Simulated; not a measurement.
Input (RPA@PBE/cc-pV(T+d)Z): A basis named .json is the Basis Set Exchange file of that set.

Input:
```yaml
crystal:
  periodic: [false, false, false]
  atoms:
    - {symbol: C, position_ang: [0.00751336, 1.37087273, 0.17539980]}
    - {symbol: C, position_ang: [-1.14438497, 0.35348504, 0.23860383]}
    - {symbol: S, position_ang: [-0.00513306, -1.04373398, -0.26528146]}
    - {symbol: C, position_ang: [1.14640594, 0.33962309, 0.24881721]}
    - {symbol: H, position_ang: [0.00839729, 2.10697436, 0.97620320]}
    - {symbol: H, position_ang: [0.01493500, 1.89327114, -0.78020484]}
    - {symbol: H, position_ang: [-1.99362645, 0.46471405, -0.42827414]}
    - {symbol: H, position_ang: [-1.47835350, 0.10685418, 1.24474232]}
    - {symbol: H, position_ang: [2.00284367, 0.44053075, -0.41045608]}
    - {symbol: H, position_ang: [1.46838097, 0.08902300, 1.25788018]}
    - {symbol: H, position_ang: [0.00234600, -0.78550894, -1.59231227]}
basis:
  gaussian:
    orbitals: cc-pV_T+d_Z.json
hamiltonian:
  xc: pbe
total_charge: 1
magnetization: {spin_polarized: false}
correlation: {method: rpa, electrons: outside_noble_gas}
```

Output:

```
WARN dft: RAYON_NUM_THREADS=4 ignored (pool sized by the plan → 4); use --threads N
Functional definition: PBE
integrals: 0.49 GiB planned
1283 factors; integrals over basis functions are off by at most 1.1e-3 eV
mean field: 1.44 GiB planned
mean field evaluation 1: about -14021.5628 eV, gradient 9.9e1 eV
mean field evaluation 2: about -14021.5529 eV, gradient 9.9e1 eV
mean field evaluation 4: about -14042.3299 eV, gradient 3.0e1 eV
mean field evaluation 8: about -14045.0731 eV, gradient 3.0e-1 eV
mean field evaluation 16: about -14045.0705 eV, gradient 1.0e-4 eV
mean field -14045.07046326 eV, -516.1468194341 hartree, gradient 2.1e-6 eV, S^2 0.000000; 0 other end points of the search recorded, 0 dependent functions left out
8 core orbitals not correlated
reference -14012.48805613 eV, -514.9494380571 hartree; 12, 12 occupied and 207, 207 virtual orbitals, 1283 factors
Total energy: -14044.00133446 eV, -516.1075296754 hartree
```
